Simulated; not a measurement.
Reactions of `[OH][Sn][SH]`.

Isolated molecules relaxed with PBE0-D4/def2-TZVP; ΔE leaves out vibrations. CCSD(T)/CBS is the MP2 limit (def2-TZVPP, def2-QZVPP) plus CCSD(T) − MP2 in def2-TZVPP, frozen cores. This one scheme is used for every species. DFT in def2-TZVPP. Elements past krypton have def2 core potentials. For Sn outer-core shells are correlated without core-valence functions, which leaves a few kJ/mol of doubt a bond. One conformer a species, not always the lowest.

```tsv
reaction	CCSD/CBS(def2) (kJ/mol)	r2SCAN-D4 (kJ/mol)
`[OH][Sn][SH]` + HCl → `[OH][Sn][Cl]` + H₂S	-38	-36
`[OH][Sn][SH]` + H₂O → `[OH][Sn][OH]` + H₂S	24	24
`[OH][Sn][SH]` + NH₃ → `[NH2][Sn][OH]` + H₂S	59	64
`[OH][Sn][SH]` + CH₃OH → `C[O][Sn][OH]` + H₂S	26	27
`[OH][Sn][SH]` + CH₃SH → `C[S][Sn][OH]` + H₂S	4	2
```

Give the CCSD(T)/CBS values in the same order. (Estimate.)

Computed: -36, 25, 60, 25, 1 kJ/mol.

Largest T1 diagnostic: 0.018, for `[OH][Sn][OH]`.

Wall-clock times of runs on species here: PBE0-D4/def2-TZVP vibrational analysis (12 runs), 0.8 s to 2 min each. They ran on 2 to 4 threads of various AMD EPYC, Arm Neoverse and Intel Xeon processors (where recorded). Some shared hosts; development build.
